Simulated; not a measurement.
Reactions of `OB(O)S`.

Isolated molecules relaxed with PBE0-D4/def2-TZVP; ΔE leaves out vibrations. CCSD(T)/CBS adds triple-zeta CCSD(T) − MP2 to the extrapolated MP2 energy (def2 sets, frozen cores). This one scheme is used for every species, atoms too. Open shells (•) are unrestricted, without spin–orbit coupling. Bonds to Ge, Mg are less sure, by a few kJ/mol each and by 10 to 20 or more in all where they break to atoms, as the def2 sets lack core-valence functions. Scalar relativity is left out up to krypton. One conformer a species, not always the lowest.

| reaction | CCSD(T)/CBS(def2) (eV) |
| --- | --- |
| `OB(O)S` → H• + `OB(O)[S]`• | 4.11 |
| `OB(O)S` + `[OH][GeH3]` → `OB(O)[O][GeH3]` + H₂S | ? |
| `OB(O)S` + H₂S → `OB(S)S` + H₂O | 0.56 |
| `OB(O)S` + H₂ → `OBS` + H₂O | ? |
| `OB(O)S` + `C[CH2][Mg][O]C` → `COB(O)S` + `C[CH2][Mg][OH]` | -0.12 |
| `OB(O)S` + `[OH][Al]([SH])[SH]` → `OB(S)S` + `[OH][Al]([OH])[SH]` | 0.36 |
| `OB(O)S` + `[BH2][GeH2][SiH3]` → `BB(O)S` + `[OH][GeH2][SiH3]` | 1.29 |
| `OB(O)S` + `O=CO` → `O=COB(O)S` + H₂O | 0.10 |
| `OB(O)S` + `CCS` → `CCSB(O)O` + H₂S | ? |
| `OB(O)S` + `C[CH2][Mg][CH2]C` → `CCB(O)S` + `C[CH2][Mg][OH]` | -0.49 |

Question: Fill in the missing values. (An estimate is asked.)

Answer: Computed: `OB(O)S` + `[OH][GeH3]` → `OB(O)[O][GeH3]` + H₂S: -0.84 eV; `OB(O)S` + H₂ → `OBS` + H₂O: +0.96 eV; `OB(O)S` + `CCS` → `CCSB(O)O` + H₂S: -0.11 eV.

Largest T1 diagnostic: 0.016, for `O=CO`.

Wall-clock times of runs on species here: PBE0-D4/def2-TZVP vibrational analysis (19 runs), 0.15 s to 3.1 min each. They ran on 2 to 4 threads of various AMD EPYC, Arm Neoverse and Intel Xeon processors (where recorded), plus one NVIDIA H100 GPU for one of the runs. Some shared hosts and GPUs; development build.
